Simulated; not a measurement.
Species: the neptunium ion Np40+. Configuration: [Kr] 4d10 4f7.

Method: scalar-relativistic Kohn-Sham, SCAN, spin-polarised, spherical densities, finite nucleus; open shells are filled with parallel spins first (spin-orbit coupling, left out, can overturn this in heavy ions); meta-GGA in the generalised Kohn-Sham scheme; Fermi nuclear charge, rms radius 5.7436 fm; computed with a radial shooting solver on a logarithmic mesh with Libxc functionals.

Energy parts (hartree):
total: -27834.9865
kinetic: 32992.2596
electron-nucleus: -67485.6060
Hartree: 7078.4507
exchange-correlation: -420.0908

Orbitals (lengths in bohr, moments of r in powers of bohr):
orbital  occ.  eigenvalue (hartree)      <r^2>
1s down     1             -4436.553  0.0002540
1s up       1             -4436.551  0.0002540
2s up       1             -880.9786   0.003785
2s down     1             -880.9490   0.003784
2p up       3             -739.3353   0.003403
2p down     3             -739.3090   0.003402
3s up       1             -265.9938    0.02408
3s down     1             -265.5742    0.02401
3p up       3             -226.5268    0.02586
3p down     3             -226.0497    0.02578
3d up       5             -192.8880    0.02153
3d down     5             -192.4867    0.02144
4s up       1             -106.7480     0.1041
4s down     1             -106.0271     0.1046
4p up       3             -93.14916     0.1182
4p down     3             -92.47994     0.1189
4d up       5             -79.97443     0.1227
4d down     5             -79.28728     0.1235
4f up       7             -66.97532     0.1082

The highest occupied level is 4f up at -1822.5 eV. Spin moment in Bohr magnetons: 7.

Empty levels of this run are not shown, since the potential may be unsettled where no density lies.

The calculation behind this took 0.21 s of wall time on one thread (processor not recorded).
